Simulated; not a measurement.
Md42+, 59 electrons, occupied as [Kr] 4d10 4f13.

All-electron calculation, scalar-relativistic Kohn-Sham, SCAN, spin-polarised, spherical densities, finite nucleus; open shells are filled with parallel spins first (spin-orbit coupling, left out, can overturn this in heavy ions); meta-GGA in the generalised Kohn-Sham scheme; Fermi nuclear charge, rms radius 5.89 fm (estimated from 0.836 A^(1/3) + 0.57 fm). Program: a radial shooting solver on a logarithmic mesh with Libxc functionals.

Energy parts (eV):
| part | energy |
|---|---|
| total | -942836.04 |
| kinetic | 1163600.30 |
| electron-nucleus | -2338967.51 |
| Hartree | 246112.41 |
| exchange-correlation | -13581.25 |

Orbitals (lengths in bohr, moments of r in powers of bohr; r(90%) holds 90 % of the orbital's charge):
orbital  occ.  eigenvalue (eV)       <r^4>  r(90%)
1s up       1        -147948.3   1.171e-07  0.0221
1s down     1        -147948.3   1.171e-07  0.0221
2s up       1        -30006.86  0.00001520  0.0777
2s down     1        -30006.75  0.00001520  0.0777
2p up       3        -24313.98  0.00001543  0.0779
2p down     3        -24313.87  0.00001543  0.0779
3s up       1        -8934.165   0.0005295   0.188
3s down     1        -8932.940   0.0005292   0.188
3p up       3        -7378.976   0.0006829   0.201
3p down     3        -7377.473   0.0006826   0.201
3d up       5        -6223.522   0.0005337   0.189
3d down     5        -6222.149   0.0005333   0.189
4s up       1        -3453.296    0.009641   0.386
4s down     1        -3450.457    0.009650   0.386
4p up       3        -2935.018     0.01358   0.421
4p down     3        -2932.388     0.01360   0.421
4d up       5        -2485.388     0.01568   0.439
4d down     5        -2482.788     0.01571   0.439
4f up       7        -2046.380     0.01372   0.428
4f down     6        -2043.453     0.01376   0.428

The highest occupied level is 4f down at -2043.5 eV. The density falls to 0.001 e/bohr^3 at r = 0.94 bohr. The electron density at the nucleus is 1.492e+07 e/bohr^3 (large components only). Spin moment in Bohr magnetons: 1.

Empty levels of this run are not shown, since the potential may be unsettled where no density lies.

Time and hardware: the calculation behind this took 0.22 s (wall time) on one thread (processor not recorded).
